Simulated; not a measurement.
Coupled-cluster diagnostics for Au(CO)I (AuCIO).

Geometry of the singlet (PBE0-D4/def2-SVP):

Cartesian coordinates in Å:
```
Au 0.396 -0.034 0.460
C -0.860 0.074 -0.997
O -1.597 0.138 -1.852
I 2.061 -0.178 2.389
```

In the def2 sets Au, I take a core potential; there is no spin–orbit coupling. Correlated methods freeze 6 core orbitals; core or outer-core shells of Au, I are correlated, in sets that lack core-valence functions.

**Question.** Estimate the CCSD(T) correlation energy, the shares of MP2 and (T), T1 and the reference's ⟨S²⟩ for: charge 0, singlet, own geometry in def2-TZVPP; and the rough time on 2 threads of Intel Xeon Platinum 8375C on a shared host.

**Answer.** 
```csv
state,basis,correlation (eV),MP2 share (%),(T) share (%),T1,⟨S²⟩ (pure),wall time
"charge 0, singlet, own geometry",def2-TZVPP,-39.898,102.3,3.6,0.016,0.00 (0.00),2.2 min
```
Customary marks for T1 are 0.02 (closed shells), 0.045 (open shells) and about 0.05 (3d metals). T1 stays under 0.02 throughout.
